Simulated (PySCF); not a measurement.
Gas-phase reaction: In(CH3)3 + 6 C3H4 (cyclic) ⇌ InCH3 + 5 C4H6 (cyclic)

Energies from PySCF, thermal terms from the rigid-rotor harmonic-oscillator model, ideal gas at 1 bar. † marks an energy on the PBE0/def2-TZVP geometry and frequencies. MP2 freezes the core. All species are closed-shell singlets. In: scalar-relativistic def2 core potential, no spin-orbit coupling. InCH3: computed as isolated molecules; such fragments, hydroxides, amides, oligomers or adducts are transient or little studied in the gas. MP2 isn't extrapolated to the basis-set limit.

ωB97X-V/def2-TZVP† gives ΔH°(298 K) = -803 kJ.

**Question.** What do ωB97M-V/def2-TZVP†, MP2/def2-TZVPP†, M06-2X/def2-TZVP† give?

**Answer.** ωB97M-V/def2-TZVP†: -798 kJ; MP2/def2-TZVPP†: -800 kJ; M06-2X/def2-TZVP†: -720 kJ. For scale, ΔH°(298 K) is -803 kJ at this level, -798 kJ at ωB97M-V/def2-TZVP†, and runs from -877 to -720 kJ over the 15 levels computed.
